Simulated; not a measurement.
Reactions of CH5BBrNO (`COB(N)Br`).

Computed with an electronic-structure code on PBE0-D4/def2-TZVP structures; ΔE is electronic, products minus reactants. CCSD(T)/CBS adds triple-zeta CCSD(T) − MP2 to the extrapolated MP2 energy (def2 sets, frozen cores). This one scheme is used for every species, atoms too. No spin–orbit coupling; open shells (•) take unrestricted orbitals. Spin–orbit coupling would lower the free atoms: a little for B, C, O; clearly for Br. For Br outer-core shells are correlated without core-valence functions, so the limit isn't a true one: a few kJ/mol of doubt a bond, and 10 to 20 or more in all where bonds break to atoms. Scalar relativity is left out up to krypton. One conformer a species, not always the lowest.

Q: Order these by ΔE at CCSD(T)/CBS, lowest first. (An estimate is asked.)
A. `COB(N)Br` + H₂S → `COB(S)Br` + NH₃
B. `COB(N)Br` + NH₃ → `COB(N)N` + HBr
C. `COB(N)Br` + CH₃OH → `COB(Br)OC` + NH₃
D. `COB(N)Br` + silanol → `COB(N)O[SiH3]` + HBr
E. `COB(N)Br` → B• + Br• + C• + 5 H• + N• + O•
F. `COB(N)Br` + NH₃ → `NB(N)Br` + CH₃OH
G. `COB(N)Br` → `CO[B]N`• + Br•
H. `COB(N)Br` + H–F → `NB(F)Br` + CH₃OH

A: D (-8.1 kcal/mol), C (-5.6 kcal/mol), H (-1.0 kcal/mol), B (+2.3 kcal/mol), F (+7.4 kcal/mol), A (+10.3 kcal/mol), G (+113.1 kcal/mol), E (+928.1 kcal/mol).

Largest T1 diagnostic: 0.014, for B•.

Wall-clock times of runs on species here: PBE0-D4/def2-TZVP vibrational analysis (12 runs), 1.2 s to 4.1 min each. They ran on 2 to 4 threads of AMD EPYC 7R13 or Arm Neoverse V2 (where recorded), plus one NVIDIA H100 GPU for one of the runs. Some shared hosts and GPUs; development build.
